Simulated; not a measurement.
K3+, configuration [Ne] 3s1 3p5 (not the ground configuration).

Method: Dirac Kohn-Sham, PBE, spin-unpolarised, spherical densities, finite nucleus; open shells are shared between the two j in proportion to 2j + 1; Fermi nuclear charge, rms radius 3.4349 fm; computed with a radial shooting solver on a logarithmic mesh with Libxc functionals.

Energy parts (eV):
total: -16282.901
kinetic: 16397.652
electron-nucleus: -38127.530
Hartree: 6320.820
exchange-correlation: -873.843

Orbitals (lengths in bohr, moments of r in powers of bohr):
| orbital | occ. | eigenvalue (eV) | <r^2> | <r^4> |
|---|---|---|---|---|
| 1s1/2 | 2 | -3566.684 | 0.008835 | 0.0002013 |
| 2s1/2 | 2 | -396.8332 | 0.1775 | 0.05613 |
| 2p1/2 | 2 | -325.6233 | 0.1503 | 0.04739 |
| 2p3/2 | 4 | -322.7208 | 0.1523 | 0.04854 |
| 3s1/2 | 1 | -72.9102 | 1.647 | 4.275 |
| 3p1/2 | 1.66667 | -55.4802 | 1.925 | 6.153 |
| 3p3/2 | 3.33333 | -55.1493 | 1.943 | 6.263 |

The highest occupied level is 3p3/2 at -55.149 eV. The density falls to 0.001 e/bohr^3 at r = 2.92 bohr. The electron density at the nucleus is 5172 e/bohr^3.

Run time: the run behind this took 0.06 s of wall time on one thread (processor not recorded).
